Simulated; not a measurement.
Results of a calculation; reference values are marked as such.
Q: All-electron atom: Cm XXIV in [Xe] 4f14 5d5 (the NIST ground configuration). Level of theory: Dirac Kohn-Sham, PBE, spin-unpolarised, spherical densities, finite nucleus; open shells fill j = l - 1/2 first; Fermi nuclear charge, rms radius 5.8153 fm (a radial shooting solver on a logarithmic mesh with Libxc functionals). Some entries of the table are withheld. Estimate them.

orbital  occ.  eigenvalue (hartree)  r(max) (bohr)
1s1/2       2             -4737.515       0.007512
2s1/2       2             -915.9463        0.04546
2p1/2       2             -886.3529        0.03201
2p3/2       4             -712.1830        0.04148
3s1/2       2             -249.3493         0.1286
3p1/2       2                   (1)         0.1186
3p3/2       4                   (2)         0.1373
3d3/2       4                   (3)         0.1052
3d5/2       6                   (4)         0.1101
4s1/2       2             -79.57789         0.2851
4p1/2       2             -73.25358         0.2804
4p3/2       4             -62.34573         0.3159
4d3/2       4             -52.27146         0.3027
4d5/2       6             -50.28256         0.3126
4f5/2       6                   (5)         0.2624
4f7/2       8                   (6)         0.2666
5s1/2       2             -32.21050         0.5772
5p1/2       2             -29.57117         0.5885
5p3/2       4             -26.51263         0.6527
5d3/2       4                   (7)         0.6822
5d5/2       1                   (8)         0.7002
6s1/2       0             -17.18522          1.058
6p1/2       0             -16.01780          1.096
6p3/2       0             -14.83758          1.190

A: 
(1) 3p1/2 eigenvalue (hartree): -235.6188
(2) 3p3/2 eigenvalue (hartree): -194.9930
(3) 3d3/2 eigenvalue (hartree): -173.1796
(4) 3d5/2 eigenvalue (hartree): -165.1356
(5) 4f5/2 eigenvalue (hartree): -37.04138
(6) 4f7/2 eigenvalue (hartree): -36.49744
(7) 5d3/2 eigenvalue (hartree): -22.45303
(8) 5d5/2 eigenvalue (hartree): -21.92569

Cost: the calculation behind this took 0.15 s on one thread (processor not recorded).
